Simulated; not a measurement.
Cm, configuration [Rn] 5f7 6d1 7s2.

Method: scalar-relativistic Kohn-Sham, r2SCAN, spin-unpolarised, spherical densities, finite nucleus; meta-GGA in the generalised Kohn-Sham scheme; Fermi nuclear charge, rms radius 5.8153 fm; hard spherical wall at 3 bohr; computed with a radial shooting solver on a logarithmic mesh with Libxc functionals.

Energy parts (eV):
part                       energy
total                  -848955.93
kinetic                1016603.92
electron-nucleus      -2167765.33
Hartree                 316122.37
exchange-correlation    -13916.89

Orbitals (lengths in bohr, moments of r in powers of bohr):
| orbital | occ. | eigenvalue (eV) | <1/r> | <r^2> |
|---|---|---|---|---|
| 1s | 2 | -128816.2 | 132.6 | 0.0002317 |
| 2s | 2 | -24506.50 | 31.31 | 0.003440 |
| 2p | 6 | -20046.09 | 25.51 | 0.003149 |
| 3s | 2 | -6271.697 | 11.51 | 0.02202 |
| 3p | 6 | -5041.989 | 9.888 | 0.02403 |
| 3d | 10 | -4039.467 | 9.116 | 0.02011 |
| 4s | 2 | -1630.416 | 5.028 | 0.1007 |
| 4p | 6 | -1228.173 | 4.381 | 0.1187 |
| 4d | 10 | -844.8010 | 3.953 | 0.1290 |
| 4f | 14 | -448.0239 | 3.610 | 0.1252 |
| 5s | 2 | -353.5344 | 2.287 | 0.4237 |
| 5p | 6 | -227.2749 | 1.964 | 0.5416 |
| 5d | 10 | -99.2005 | 1.640 | 0.7461 |
| 5f | 7 | 15.7725 | 1.091 | 1.656 |
| 6s | 2 | -36.3442 | 0.9637 | 2.058 |
| 6p | 6 | -6.2769 | 0.7953 | 2.766 |
| 6d | 1 | 26.3261 | 0.6893 | 3.531 |
| 6f | 0 | 68.0024 | 0.7910 | 3.712 |
| 7s | 2 | 43.5580 | 0.7412 | 3.961 |
| 7p | 0 | 69.8975 | 0.7787 | 3.852 |
| 7d | 0 | 108.8846 | 0.8231 | 3.659 |

The highest occupied level is 7s at 43.558 eV. The electron density at the nucleus is 9.649e+06 e/bohr^3 (large components only). Summed over all electrons, <r^2> = 59.69 bohr^2, which gives a Langevin (diamagnetic) susceptibility term of -47.3 x 10^-6 cm^3/mol.

Timing: the run behind this took 0.19 s of wall time on one thread (processor not recorded).
